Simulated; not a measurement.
The gradient vanishes at this geometry of SiH2Cl.

```xyz
4

Si     0.0712     0.0000    -0.1604
Cl    -0.7604     0.0000     1.7120
H     -0.8555     0.0000    -1.3089
H      1.5447     0.0000    -0.2427
```
Charge 0, spin multiplicity 2.

Q: Is this stationary point a minimum or a saddle point for PBE-D3(BJ)/def2-TZVP, unrestricted? Give the evidence from the Hessian.

A: First-order saddle, 790i cm⁻¹. Harmonic wavenumbers (cm⁻¹): 790i, 554, 569, 867, 2238, 2289. The lowest imaginary mode moves mainly H4, H3. Stepping along it and relaxing lowers the energy by 9.55 kcal/mol: the bonds are kept, in a shape that is pyramidal, angles summing to 328° (that point against this one: sorted bond angles differing by up to 15°), and the point group is then Cs (minimum). The finite-difference Hessian keeps the D3 coordination weights fixed. At the final point <S²> = 0.75.
